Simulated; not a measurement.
Isolated molecules relaxed with PBE0-D4/def2-TZVP; ΔE leaves out vibrations. CBS: MP2 limit from def2 TZ/QZ plus the TZ coupled-cluster correction, frozen cores. DFT in def2-TZVPP. For Br outer-core shells are correlated without core-valence functions, which leaves a few kJ/mol of doubt a bond. Scalar relativity is left out up to krypton.

`C/C(F)=[CH]\[ZnH]` + HBr → `[ZnH][Br]` + `C=C(C)F`  (ligand exchange at a Zn–C bond)

CCSD(T)/CBS gives -1.69 eV.

Question: Another level gave -1.68 eV. Which?
A. PBE-D4/def2-TZVPP
B. ωB97X-V/def2-TZVPP
C. HF/def2-TZVPP
D. CCSD(T)/def2-TZVPP

Answer: B. ωB97X-V -1.68, PBE-D4 -1.55, CCSD(T)/def2-TZVPP -1.60, HF/def2-TZVPP -2.07 eV.

Largest T1 diagnostic among the species: 0.014.

In def2-TZVPP, CCSD(T) changes the Hartree–Fock value by +0.48 eV (the triples alone add +0.07 eV) and MP2 changes it by +0.51 eV. The D4 term adds +0.05 eV with B3LYP and +0.03 eV with PBE0; it sums over pairs of atoms, weighted by their polarisabilities, and B3LYP, whose exchange is more repulsive, gets the larger term. From PBE to PBE0 (25 % exact exchange), in def2-TZVPP and without D4, ΔE moves by −0.12 eV.

B3LYP here is the variant with VWN-RPA as its local correlation; programs differ in this.

CCSD(T)/CBS has its own doubt, a few kJ/mol and more with outer-core shells, so smaller differences from it don't rank the levels.

Wall times of runs on species here (2 to 10 atoms): PBE-D4/def2-TZVPP single point (4 runs), 0.55 to 3.1 s each; wB97X-V/def2-TZVPP single point (4 runs), 1.1 to 10 s each; PBE0-D4/def2-TZVP relaxation (4 runs), 2.5 to 33 s each; PBE0-D4/def2-TZVP vibrational analysis (2 runs), 3.5 to 53 s each. They ran on 2 to 4 threads of AMD EPYC 7R13 or Arm Neoverse V1 (where recorded). Some hosts were shared, and the program was a development build.
